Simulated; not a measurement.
Values are calculated unless marked as measured or tabulated.
Neutral zirconium, configuration [Kr] 4d2 5s2. Level of theory: Dirac Kohn-Sham, RPBE, spin-unpolarised, spherical densities, finite nucleus; open shells fill j = l - 1/2 first; Fermi nuclear charge, rms radius 4.2694 fm (a radial shooting solver on a logarithmic mesh with Libxc functionals).

Spin-orbit splittings of the eigenvalues, e(l+1/2) - e(l-1/2), with zeta = 2 splitting/(2l+1) and mean radii in bohr:

| shell | occ. | splitting (eV) | zeta (eV) | <r> j=l-1/2 | <r> j=l+1/2 |
|---|---|---|---|---|---|
| 2p | 6 | 85.84 | 57.23 | 0.1387 | 0.1430 |
| 3p | 6 | 13.67 | 9.110 | 0.4548 | 0.4653 |
| 3d | 10 | 2.497 | 0.9986 | 0.4504 | 0.4539 |
| 4p | 6 | 1.764 | 1.176 | 1.348 | 1.379 |
| 4d | 2 | 0.1287 | 0.05146 | 2.284 | 2.314 |
| 5p | 0 | 0.09205 | 0.06136 | 5.181 | 5.317 |

Cost: the calculation behind this took 0.14 s (wall time) on one thread (processor not recorded).
